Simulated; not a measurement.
Reactions of FH5O4Si2, SMILES `O[SiH](F)[Si](O)(O)O`.

Program: an electronic-structure code. Geometries: PBE0-D4/def2-TZVP. ΔE: electronic, gas phase. CBS: MP2 limit from def2 TZ/QZ plus the TZ coupled-cluster correction, frozen cores. This one scheme is used for every species, atoms too. DFT in def2-TZVPP. No spin–orbit coupling; open shells (•) take unrestricted orbitals. Spin–orbit coupling would lower the free atoms: a little for F, O, Si. Each species was taken in one conformer, which may not be the lowest.

| reaction | CCSD(T)/CBS(def2) (kJ/mol) |
| --- | --- |
| `O[SiH](F)[Si](O)(O)O` + CH₄ → `C[SiH](O)[Si](O)(O)O` + H–F | 151 |
| `O[SiH](F)[Si](O)(O)O` + `O[SiH](Cl)CF` → `O[Si@H](Cl)C[Si@@H](O)F` + `O[Si](O)(O)F` | -329 |
| `O[SiH](F)[Si](O)(O)O` + `CCOBF` → `C[SiH](O)[Si](O)(O)O` + `FBOCF` | 177 |
| `O[SiH](F)[Si](O)(O)O` → `O[SiH](O)F` + `O[Si]O` | 108 |
| `O[SiH](F)[Si](O)(O)O` → orthosilicic acid + `F[SiH]` | 174 |
| `O[SiH](F)[Si](O)(O)O` + `CCS` → `CCS[Si](O)(O)O` + `O[SiH2]F` | ? |
| `O[SiH](F)[Si](O)(O)O` + `C=N` → `C=N[SiH](O)F` + `O[SiH](O)O` | -77 |
| `O[SiH](F)[Si](O)(O)O` → `O[SiH]F`• + `O[Si](O)O`• | ? |
| `O[SiH](F)[Si](O)(O)O` + `[AlH2][O][AlH2]` → `O[SiH](F)[AlH2]` + `O[Si](O)(O)[O][AlH2]` | ? |
| `O[SiH](F)[Si](O)(O)O` → F• + 5 H• + 4 O• + 2 Si• | 4887 |

Problem. Fill in the missing values. (An estimate is asked.)

Solution. Computed: `O[SiH](F)[Si](O)(O)O` + `CCS` → `CCS[Si](O)(O)O` + `O[SiH2]F`: -87.9 kJ/mol; `O[SiH](F)[Si](O)(O)O` → `O[SiH]F`• + `O[Si](O)O`•: +357.2 kJ/mol; `O[SiH](F)[Si](O)(O)O` + `[AlH2][O][AlH2]` → `O[SiH](F)[AlH2]` + `O[Si](O)(O)[O][AlH2]`: +17.1 kJ/mol.

Largest T1 diagnostic: 0.015, for `F[SiH]`.

Wall-clock times of runs on species here (2 to 15 atoms): PBE0-D4/def2-TZVPP single point (24 runs), 0.15 to 11 s each on 2 to 4 threads, plus one NVIDIA H100 GPU for 4 of the runs; PBE0-D4/def2-TZVP vibrational analysis (19 runs), 1.2 s to 6 min each on 2 to 4 threads. They ran on various AMD EPYC, Arm Neoverse and Intel Xeon processors (where recorded). Some hosts and some GPUs were shared, so the times are rough. The program was a development build.
